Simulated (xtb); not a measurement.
xtb input:

```bash
xtb mol.xyz --gfn 2 --sp --chrg 0 --uhf 0
```
mol.xyz:
```
3

Zr     0.00177991     0.00247453    -0.04397706
H      1.53398685    -0.06285687     0.94231603
H     -1.60518343    -0.03612437     0.81676637
```

**Question.** What final total energy does it print?

**Answer.** -2.44259 Eh (GFN2-xTB).
